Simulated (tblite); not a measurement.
Species: C₃H₁₂OSi₂.
Atom-mapped SMILES: `[CH3:1][CH:2]([CH3:3])[SiH2:4][O:5][SiH3:6]` (hydrogens: H7, H8, H9 on C1; H10 on C2; H11, H12, H13 on C3; H14, H15 on Si4; H16, H17, H18 on Si6)

Structure optimised with GFN2-xTB, isolated species.

(1) List the bond lengths, angles and torsions at this level.

Results:

(1) 
| bond | length (Å) | order |
| --- | --- | --- |
| C1–C2, C2–C3 | 1.528 | single |
| C2–Si4 | 1.908 | single |
| Si4–O5 | 1.620 | single |
| O5–Si6 | 1.617 | single |
| C1–H7 and 5 like bonds | 1.089 | single |
| C2–H10 | 1.097 | single |
| Si4–H14, Si4–H15 | 1.464 | single |
| Si6–H16, Si6–H17, Si6–H18 | 1.462 | single |

Bonds in one row agree within 0.01 Å and their mean is given. Orders are formal, as drawn. A selection of angles:
| angle | degrees |
| --- | --- |
| C2–C1–H7 | 110.8 |
| H7–C1–H8 | 108.3 |
| C1–C2–C3 | 110.1 |
| C1–C2–Si4 | 111.8 |
| C1–C2–H10 | 107.4 |
| Si4–C2–H10 | 108.7 |
| C2–Si4–O5 | 110.1 |
| C2–Si4–H14 | 111.1 |
| O5–Si4–H14 | 105.5 |
| H14–Si4–H15 | 112.7 |
| Si4–O5–Si6 | 165.5 |
| O5–Si6–H16 | 107.2 |
| O5–Si6–H18 | 105.3 |
| H16–Si6–H17 | 111.1 |
| H16–Si6–H18 | 112.7 |

Torsions: C1–C2–Si4–O5 57° (synclinal). The mirror-image conformer, all signs reversed, is as good.

Si6 (oxygen-bound silicon) is distorted tetrahedral (angles from 105.3° to 112.7°). Si4 (oxygen-bound silicon) is distorted tetrahedral (angles from 105.5° to 112.7°). Of the pairs four or more bonds apart, Si6···H8 is among the closest relative to their van der Waals radii: 3.32 Å, 101 % of the sum of Bondi's values. O5 (siloxane oxygen) is bent (angle 165.5°).

Point group: C1 (no symmetry element, even within 0.4 Å). Its lowest GFN2-xTB frequency is 18i cm⁻¹, too small to tell a flat minimum from a shallow saddle. The numbers are those of one conformer.

These are computed values.

Wall times with 18 atoms in the input: GFN2-xTB harmonic vibrations run, 1.1 s; GFN2-xTB geometry optimisation, 1.8 s. They ran on one thread of Arm Neoverse N1. Each time covers all that its run computed. The hosts were shared, so the times are rough.
